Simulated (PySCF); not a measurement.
# Cost of response and excited-state runs on SMILES C(CF)(F)(F)c1ncc[se]1, C$_{5}$H$_{4}$F$_{3}$NSe

Molfile (atoms numbered from 1):
```
C5H4F3NSe
     RDKit          3D

 14 14  0  0  0  0  0  0  0  0999 V2000
   -1.5236    1.8404    0.3886 F   0  0  0  0  0  0  0  0  0  0  0  0
   -2.0663    0.7195   -0.1648 C   0  0  0  0  0  0  0  0  0  0  0  0
   -1.2954   -0.5174    0.3081 C   0  0  0  0  0  0  0  0  0  0  0  0
   -1.5749   -0.7881    1.6162 F   0  0  0  0  0  0  0  0  0  0  0  0
   -1.7691   -1.5953   -0.3812 F   0  0  0  0  0  0  0  0  0  0  0  0
    0.1807   -0.3730    0.1576 C   0  0  0  0  0  0  0  0  0  0  0  0
    0.7539   -0.0617   -0.9491 N   0  0  0  0  0  0  0  0  0  0  0  0
    2.0945    0.0279   -0.8394 C   0  0  0  0  0  0  0  0  0  0  0  0
    2.6326   -0.2073    0.3899 C   0  0  0  0  0  0  0  0  0  0  0  0
    1.3219   -0.6075    1.6330 Se  0  0  0  0  0  2  0  0  0  0  0  0
   -3.1127    0.6557    0.1489 H   0  0  0  0  0  0  0  0  0  0  0  0
   -1.9737    0.7940   -1.2519 H   0  0  0  0  0  0  0  0  0  0  0  0
    2.6561    0.2825   -1.7209 H   0  0  0  0  0  0  0  0  0  0  0  0
    3.6755   -0.1702    0.6427 H   0  0  0  0  0  0  0  0  0  0  0  0
  1  2  1  0
  2  3  1  0
  3  4  1  0
  3  5  1  0
  3  6  1  0
  6  7  2  0
  7  8  1  0
  8  9  2  0
  9 10  1  0
 10  6  1  0
  2 11  1  0
  2 12  1  0
  8 13  1  0
  9 14  1  0
M  END
```

PySCF with density fitting, on 1 thread of an Arm Neoverse V2, shared host. Command: `OMP_NUM_THREADS=1 python excited_run.py task.json out`

**Question.** How long does this run take, and how much memory?
- excited states, B3LYP/def2-SVPD; two-photon moments; 6 states; quadratic response for 5 states; 0 triplets; writes grids

**Answer.** 
```
           run            level  basis functions  wall time  peak memory (GiB)
excited states  B3LYP/def2-SVPD              262      100 s                1.2
```
Times from a shared host are rough.
